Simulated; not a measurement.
`N[SiH](O)[SbH2]` + `B[SiH2]C` → `C[SiH](O)[SbH2]` + `B[SiH2]N`  (redistribution)

Isolated molecules relaxed with PBE0-D4/def2-TZVP; ΔE leaves out vibrations. CBS: MP2 limit from def2 TZ/QZ plus the TZ coupled-cluster correction, frozen cores. DFT in def2-TZVPP. B3LYP here is the variant with VWN-RPA as its local correlation; programs differ in this. Elements past krypton have def2 core potentials. For Sb outer-core shells are correlated without core-valence functions, which leaves a few kJ/mol of doubt a bond. Each species was taken in one conformer, which may not be the lowest.

```tsv
species	B3LYP energy (Eh)
`N[SiH](O)[SbH2]`	-663.58733
`B[SiH2]C`	-356.68879
`C[SiH](O)[SbH2]`	-647.51128
`B[SiH2]N`	-372.75880
```

(1) Work out ΔE.

Largest T1 diagnostic among the species: 0.013.

Answers

(1) ΔE = (-647.51128) + (-372.75880) − (-663.58733) − (-356.68879) = 0.00604 Eh = +15.9 kJ/mol. CCSD(T)/CBS gives +15.5 kJ/mol.

Wall times of runs on species here (9 to 11 atoms): PBE0-D4/def2-TZVPP single point (4 runs), 2.1 to 3.5 s each; CCSD(T)/def2-TZVPP single point (4 runs), 33 s to 4.1 min each. They ran on 2 to 4 threads of Arm Neoverse V1 or Arm Neoverse V2. The hosts were shared, and the program was a development build.
